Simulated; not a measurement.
The francium ion Fr9+, configuration [Xe] 4f14 5d(3/2: 4, 5/2: 5) 6s1 (not the ground configuration). All-electron calculation, Dirac Kohn-Sham, relativistic LDA (MacDonald-Vosko exchange, VWN5 correlation), spin-unpolarised, spherical densities, finite nucleus; Fermi nuclear charge, rms radius 5.6951 fm. Program: a radial shooting solver on a logarithmic mesh with Libxc functionals.

Spin-orbit splittings of the eigenvalues, e(l+1/2) - e(l-1/2), with zeta = 2 splitting/(2l+1) and mean radii in bohr:

shell  occ.  splitting (eV)  zeta (eV)  <r> j=l-1/2  <r> j=l+1/2
2p        6            2866       1910      0.05034      0.05984
3p        6           651.1      434.1       0.1511       0.1683
3d       10           136.6      54.64       0.1455       0.1507
4p        6           165.2      110.2       0.3504       0.3858
4d       10           30.96      12.38       0.3852       0.3962
4f       14           7.644      2.184       0.3935       0.3992
5p        6           36.67      24.45       0.7824       0.8598
5d        9           5.465      2.186       0.9749        1.001

The run behind this took 0.2 s (wall time) on one thread (processor not recorded).
